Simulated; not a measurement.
Es2+, configuration [Rn] 5f11 (the NIST ground configuration). Method: scalar-relativistic Kohn-Sham, B86b exchange with PBE correlation, spin-unpolarised, spherical densities, finite nucleus; Fermi nuclear charge, rms radius 5.85 fm (estimated from 0.836 A^(1/3) + 0.57 fm); computed with a radial shooting solver on a logarithmic mesh with Libxc functionals.

Radial electron density D(r) = 4 pi r^2 rho(r):

| r (bohr) | D(r) (e/bohr) |
|---|---|
| 0.002534 | 87.39 |
| 0.00295 | 99.12 |
| 0.003406 | 110.3 |
| 0.003934 | 121.0 |
| 0.00458 | 131.1 |
| 0.005289 | 138.9 |
| 0.006108 | 144.3 |
| 0.007111 | 146.8 |
| 0.008213 | 145.9 |
| 0.009485 | 142.2 |
| 0.01104 | 136.4 |
| 0.01275 | 130.9 |
| 0.01473 | 127.6 |
| 0.01714 | 129.1 |
| 0.0198 | 137.1 |
| 0.02287 | 151.2 |
| 0.02662 | 170.3 |
| 0.03074 | 187.4 |
| 0.03551 | 197.8 |
| 0.04133 | 197.1 |
| 0.04774 | 185.5 |
| 0.05513 | 169.4 |
| 0.06367 | 158.6 |
| 0.07412 | 161.1 |
| 0.0856 | 175.9 |
| 0.09886 | 191.2 |
| 0.1151 | 192.0 |
| 0.1329 | 172.3 |
| 0.1535 | 143.7 |
| 0.1787 | 125.0 |
| 0.2064 | 128.3 |
| 0.2383 | 141.3 |
| 0.2775 | 142.3 |
| 0.3204 | 120.9 |
| 0.3701 | 88.07 |
| 0.4308 | 61.22 |
| 0.4975 | 51.37 |
| 0.5746 | 50.26 |
| 0.6689 | 47.68 |
| 0.7725 | 40.45 |
| 0.8922 | 31.46 |
| 1.039 | 23.59 |
| 1.2 | 18.24 |
| 1.385 | 13.96 |
| 1.6 | 10.02 |
| 1.863 | 6.297 |
| 2.151 | 3.552 |
| 2.484 | 1.737 |
| 2.892 | 0.6924 |
| 3.34 | 0.2460 |
| 3.857 | 0.07404 |
| 4.49 | 0.01734 |
| 5.186 | 0.003673 |

D(r) has 4 maxima, at r = 0.00734, 0.0379, 0.107, 0.260 bohr, and minima at 0.0153, 0.0673, 0.187 bohr, inside which lie 1.82, 10.78, 30.30 electrons.

Cost: the run behind this took 0.27 s (wall time) on one thread (processor not recorded).
